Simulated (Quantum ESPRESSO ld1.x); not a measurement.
The numbers below are computed, except where a source is named.
All-electron atom: U LXXXVIII in [He] 2s2 2p1. Level of theory: scalar-relativistic Kohn-Sham, LDA (Slater exchange, Perdew-Zunger correlation), spin-polarised, spherical densities, point nucleus; open shells are filled with parallel spins first (ld1.x of Quantum ESPRESSO 7.5).

Normalised radial functions P(r) = r R(r), r in bohr:

| r | 1s down | 2s up | 2p down |
|---|---|---|---|
| 0.001043 | 3.1415 | 1.2498 | 0.0445 |
| 0.001264 | 3.5493 | 1.4050 | 0.0604 |
| 0.001519 | 3.9737 | 1.5637 | 0.0810 |
| 0.001826 | 4.4278 | 1.7293 | 0.1086 |
| 0.002195 | 4.9060 | 1.8976 | 0.1454 |
| 0.002659 | 5.4205 | 2.0693 | 0.1968 |
| 0.003196 | 5.9140 | 2.2208 | 0.2624 |
| 0.003842 | 6.3889 | 2.3469 | 0.3488 |
| 0.004618 | 6.8200 | 2.4316 | 0.4619 |
| 0.005551 | 7.1768 | 2.4549 | 0.6085 |
| 0.006726 | 7.4310 | 2.3876 | 0.8057 |
| 0.008085 | 7.5216 | 2.2079 | 1.0452 |
| 0.009718 | 7.4251 | 1.8879 | 1.3414 |
| 0.01168 | 7.1127 | 1.4046 | 1.6989 |
| 0.01415 | 6.5430 | 0.7128 | 2.1360 |
| 0.01701 | 5.7764 | -0.1226 | 2.6052 |
| 0.02045 | 4.8385 | -1.0907 | 3.0994 |
| 0.02458 | 3.8049 | -2.1188 | 3.5773 |
| 0.02978 | 2.7304 | -3.1356 | 3.9949 |
| 0.0358 | 1.8091 | -3.9121 | 4.2427 |
| 0.04303 | 1.0735 | -4.3531 | 4.2688 |
| 0.05173 | 0.5579 | -4.3600 | 4.0240 |
| 0.06268 | 0.2377 | -3.8922 | 3.4789 |
| 0.07534 | 0.0862 | -3.0937 | 2.7457 |
| 0.09056 | 0.0248 | -2.1494 | 1.9322 |
| 0.1088 | 0.0054 | -1.2774 | 1.1844 |
| 0.1319 | 0.0008 | -0.6100 | 0.5951 |
| 0.1585 | 0.0001 | -0.2402 | 0.2507 |
| 0.1906 | 0.0000 | -0.0729 | 0.0829 |

1s down: eigenvalue -127657 eV, 0 radial nodes, <r> = 0.0136 bohr, 90 % of the charge inside 0.0252 bohr. 2s up: eigenvalue -31916 eV, 1 radial node at r = 0.0166 bohr, <r> = 0.0555 bohr, 90 % of the charge inside 0.0864 bohr. 2p down (empty): eigenvalue -28316 eV, 0 radial nodes, <r> = 0.0512 bohr, 90 % of the charge inside 0.0832 bohr.

Run time: the run behind this took 0.57 s of wall time on one thread (processor not recorded).
